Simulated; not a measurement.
Species: the carbon ion C4+. Configuration: 1s1 2s1 (not the ground configuration).

Calculated with a radial shooting solver on a logarithmic mesh with Libxc functionals: non-relativistic Kohn-Sham, PW91, spin-polarised, spherical densities, point nucleus; open shells are filled with parallel spins first.

Energy parts (eV):
total: -582.882
kinetic: 582.480
electron-nucleus: -1193.509
Hartree: 92.973
exchange-correlation: -64.827

Orbitals (lengths in bohr, moments of r in powers of bohr; r(max) is where P^2 peaks):
orbital	occ.	eigenvalue (eV)	<1/r>	<r^4>	r(max)	<r>
1s up	1	-422.6068	5.974	0.01863	0.1665	0.2524
2s up	1	-85.2990	1.337	3.312	0.9434	1.099

The highest occupied level is 2s up at -85.299 eV. The density falls to 0.001 e/bohr^3 at r = 2.21 bohr. The electron density at the nucleus is 75.56 e/bohr^3. Summed over all electrons, <r^2> = 1.497 bohr^2, which gives a Langevin (diamagnetic) susceptibility term of -1.19 x 10^-6 cm^3/mol. Spin moment in Bohr magnetons: 2. Virial ratio -V/T = 2.00069. The spin density at the nucleus is 75.56 e/bohr^3 (1s 68.79, 2s 6.77), a Fermi contact field of 3.96e+03 T.

The run behind this took 0.07 s of wall time on one thread (processor not recorded).
